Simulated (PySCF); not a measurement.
Task: Write Cartesian coordinates for Hf(C5H4SH)Cl3, `S[c-]12->[Hf+]345([Cl])([Cl])([Cl])<-[cH]([cH]->3[cH]->41)[cH]->52` as optimised with PBE0-D3(BJ)/def2-SVP. (Singlet state.)

Result: 
```xyz
15
C5H5Cl3HfS angstrom
Hf    -0.3914    0.0213   -1.3207
C      0.2849   -0.8232    0.9168
S      0.5687   -2.5506    1.0876
C     -0.9894   -0.2106    1.0703
C     -0.8364    1.1779    0.8325
C      0.5231    1.4239    0.5248
C      1.2195    0.1932    0.5837
H      1.5640   -2.6201    0.1757
H     -1.9172   -0.7290    1.3066
H     -1.6319    1.9224    0.8538
H      0.9560    2.3883    0.2616
H      2.2790    0.0394    0.3863
Cl     1.4160   -1.0662   -2.3964
Cl    -0.7444    2.0069   -2.5315
Cl    -2.3334   -1.2499   -1.7070
```

Any rigid rotation of these coordinates is as good. Atoms count from 1 in this order. Hf1 (hafnium bonded to 5 C and 3 Cl) has angles from 32.9° to 142.3°. The C–Hf distances run from 2.476 Å (Hf1–C4) to 2.500 Å (Hf1–C7), a spread of 0.024 Å. Of the pairs four or more bonds apart, H8···Cl13 is among the closest relative to their van der Waals radii: 3.01 Å, 102 % of the sum of Bondi's values.

Bonds between heavy atoms (Å): Hf1–C2 2.485, Hf1–C4 2.476, Hf1–C5 2.484, Hf1–C6 2.492, Hf1–C7 2.500, Hf1–Cl13 2.368, Hf1–Cl14 2.352, Hf1–Cl15 2.353, C2–S3 1.759, C2–C4 1.422, C2–C7 1.420, C4–C5 1.417, C5–C6 1.415, C6–C7 1.415.

Method: PBE0-D3(BJ)/def2-SVP geometry optimisation, gas phase, def2 core potentials past Kr (PySCF 2.14.0).

Point group: C1 (no symmetry element, even within 0.4 Å). Not checked by PBE0-D3(BJ)/def2-SVP frequencies. Torsions: Hf1–C2–S3–H 60°, Hf1–C2–C4–Hf1 0°, Hf1–C2–C7–Hf1 0°, Hf1–C4–C5–Hf1 0°, Hf1–C5–C6–Hf1 0°.

Run time: the PBE0-D3(BJ)/def2-SVP geometry optimisation behind this (15 atoms in its input) needed 9.6 min (wall time) on one thread of Arm Neoverse V2, with a peak memory of 1.1 GiB. The host was shared with other jobs, which can slow a run.
